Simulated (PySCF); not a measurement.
C3H8GaN (SMILES CC#N.[CH3][GaH2]), singlet, geometry from GFN2-xTB (such geometries of metal compounds can be far from the true shape), atoms displaced at random by about 0.03 Å a coordinate.

Here is a job for PySCF.
```python
from pyscf import gto, scf, dft

mol = gto.Mole()
mol.atom = '''
    Ga   -1.02521462    0.26116057    0.14298740
    H    -1.43255154   -0.90006286    1.02103973
    H    -1.59475822    0.18671425   -1.31618744
    C    -0.61457444    2.06509085    1.00061240
    H    -1.52709843    2.64858385    1.27495295
    H    -0.13010017    2.66194841    0.33560787
    H    -0.06950995    1.95193874    1.88115836
    C     2.81585879   -1.82998769   -0.96916191
    C     1.65766670   -1.14866321   -0.54921236
    N     0.70665367   -0.49607633   -0.29277208
    H     3.75241608   -1.40748828   -0.56648053
    H     2.87238957   -1.89347567   -2.02274705
    H     2.74702924   -2.87175175   -0.50828609
'''
mol.basis = 'sto-3g'
mol.verbose = 4
mol.build()

mf = dft.RKS(mol)
mf.xc = 'b3lyp'
mf.kernel()
g = mf.nuc_grad_method()
grad = g.kernel()
```

What does this run give for the nuclear repulsion energy, HOMO-LUMO gap, total energy, Mulliken (on the basis functions themselves) charges in atom order, HOMO energy, dipole moment?


- nuclear repulsion energy: 313.2983 Eh
- HOMO-LUMO gap: 3.25 eV
- total energy: -2073.9550 Eh
- Mulliken (on the basis functions themselves) charges in atom order: Ga1 0.24, H2 -0.09, H3 -0.08, C4 -0.36, H5 0.06, H6 0.08, H7 0.07, C8 -0.24, C9 0.15, N10 -0.22, H11 0.13, H12 0.14, H13 0.12
- HOMO energy: -1.39 eV
- dipole moment: 5.44 D
